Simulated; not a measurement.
Species: No+. Configuration: [Rn] 5f14 7s0.5 7p0.5 (fractional occupations, a model configuration).

Calculated with a radial shooting solver on a logarithmic mesh with Libxc functionals: scalar-relativistic Kohn-Sham, r2SCAN, spin-unpolarised, spherical densities, finite nucleus; meta-GGA in the generalised Kohn-Sham scheme; Fermi nuclear charge, rms radius 5.9 fm (estimated from 0.836 A^(1/3) + 0.57 fm).

Energy parts (hartree):
part                       energy
total                 -36545.7601
kinetic                45166.1984
electron-nucleus      -94523.0526
Hartree                13382.5587
exchange-correlation    -571.4646

Orbitals (lengths in bohr, moments of r in powers of bohr; r(90%) holds 90 % of the orbital's charge):
| orbital | occ. | eigenvalue (hartree) | r(90%) | <r^2> | <1/r> |
|---|---|---|---|---|---|
| 1s | 2 | -5516.194 | 0.0218 | 0.0001927 | 149.8 |
| 2s | 2 | -1076.420 | 0.0765 | 0.002837 | 35.42 |
| 2p | 6 | -856.8011 | 0.0770 | 0.002707 | 27.63 |
| 3s | 2 | -281.1506 | 0.186 | 0.01822 | 12.90 |
| 3p | 6 | -221.4180 | 0.199 | 0.02051 | 10.76 |
| 3d | 10 | -177.5839 | 0.188 | 0.01728 | 9.830 |
| 4s | 2 | -76.17512 | 0.386 | 0.08232 | 5.650 |
| 4p | 6 | -56.70596 | 0.426 | 0.09915 | 4.821 |
| 4d | 10 | -39.91433 | 0.450 | 0.1072 | 4.341 |
| 4f | 14 | -23.17924 | 0.451 | 0.1006 | 3.995 |
| 5s | 2 | -17.83554 | 0.771 | 0.3350 | 2.611 |
| 5p | 6 | -11.59981 | 0.883 | 0.4346 | 2.209 |
| 5d | 10 | -5.78830 | 1.04 | 0.5835 | 1.861 |
| 6s | 2 | -2.68863 | 1.73 | 1.641 | 1.100 |
| 6p | 6 | -1.26922 | 2.26 | 2.720 | 0.8317 |
| 5f | 14 | -0.51384 | 1.69 | 1.365 | 1.285 |
| 7s | 0.5 | -0.36749 | 5.10 | 13.64 | 0.3592 |
| 7p | 0.5 | -0.20321 | 7.10 | 26.92 | 0.2475 |

The highest occupied level is 7p at -5.530 eV. Summed over all electrons, <r^2> = 71.70 bohr^2, which gives a Langevin (diamagnetic) susceptibility term of -56.8 x 10^-6 cm^3/mol. The electron density at the nucleus is 1.636e+07 e/bohr^3 (large components only). The density falls to 0.001 e/bohr^3 at r = 4.42 bohr.

Time and hardware: the calculation behind this took 0.13 s on one thread (processor not recorded).
